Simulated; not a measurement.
C$_{4}$H$_{12}$N$_{2}$Sb, charge +1, singlet, at a GFN2-xTB geometry (all electrons, no relativity), with bond 10-4 at 1.4 times its length; SC-NEVPT2/STO-3G, CASSCF(6,4).

The input:
Input:
```yaml
crystal:
  periodic: [false, false, false]
  atoms:
    - {symbol: Sb, position_ang: [-0.17489137, -0.06568009, 0.76944315]}
    - {symbol: N, position_ang: [-0.02974983, 1.55221922, -0.34802052]}
    - {symbol: C, position_ang: [-0.21474621, 1.65844075, -1.77597334]}
    - {symbol: C, position_ang: [0.20354401, 2.82867215, 0.29685735]}
    - {symbol: H, position_ang: [-0.94100953, 2.44753450, -1.98495478]}
    - {symbol: H, position_ang: [0.71680018, 1.92459635, -2.28211088]}
    - {symbol: H, position_ang: [-0.59748490, 0.72460241, -2.18007423]}
    - {symbol: H, position_ang: [1.14497523, 3.25999458, -0.05308780]}
    - {symbol: H, position_ang: [-0.59947416, 3.52973910, 0.05963443]}
    - {symbol: H, position_ang: [0.28246614, 2.65828578, 1.81186186]}
    - {symbol: N, position_ang: [0.23312684, -1.47584140, -0.54674663]}
    - {symbol: C, position_ang: [-0.20746578, -2.83014496, -0.27960330]}
    - {symbol: C, position_ang: [1.01696433, -1.35716939, -1.75342458]}
    - {symbol: H, position_ang: [-0.89100506, -3.16461661, -1.06426640]}
    - {symbol: H, position_ang: [0.64472429, -3.51274550, -0.25871460]}
    - {symbol: H, position_ang: [-0.72734773, -2.88251026, 0.67748116]}
    - {symbol: H, position_ang: [1.79099091, -2.12832575, -1.75457990]}
    - {symbol: H, position_ang: [0.40334415, -1.50392846, -2.64601896]}
    - {symbol: H, position_ang: [1.50161242, -0.38505919, -1.79767908]}
basis:
  gaussian:
    orbitals: STO-3G
total_charge: 1
magnetization: {spin_polarized: false}
correlation: {method: sc_nevpt2, electrons: all, active_space: {window: {electrons: 6, orbitals: 4}}}
```

What the program printed (banner, timings and long lists left out):

```
Functional definition: HF
875 factors; integrals over basis functions are off by at most 4.3e-5 eV
mean field evaluation 1: about -177286.4098 eV, gradient 2.0e1 eV
mean field evaluation 2: about -177286.8106 eV, gradient 1.9e1 eV
mean field evaluation 4: about -177288.2869 eV, gradient 2.3e0 eV
mean field evaluation 8: about -177288.3079 eV, gradient 6.2e-4 eV
mean field -177288.30787887 eV, -6515.2251442174 hartree, gradient 2.9e-6 eV, S^2 0.000000; 0 other end points of the search recorded, 0 dependent functions left out; unrestricted orbitals would lower it
reference -177288.30787887 eV, -6515.2251442174 hartree; 50, 50 occupied and 19, 19 virtual orbitals, 875 factors
state -177289.40093997 eV, -6515.2653134719 hartree
state -177289.40093997 eV, -6515.2653134719 hartree; corrected -177299.33416990 eV, -6515.6303529388 hartree
state -177289.09447070 eV, -6515.2540509337 hartree
state -177289.09447070 eV, -6515.2540509337 hartree; corrected -177299.40003482 eV, -6515.6327734299 hartree
state -177289.09447070 eV, -6515.2540509337 hartree; corrected -177299.40003482 eV, -6515.6327734299 hartree
WARN: the results are in doubt because another end's mean lies 0.306 eV lower, and its corrected mean 0.066 eV higher
Total energy: -177299.40003482 eV, -6515.6327734299 hartree
In doubt: another end's mean lies 0.306 eV lower, and its corrected mean 0.066 eV higher
```
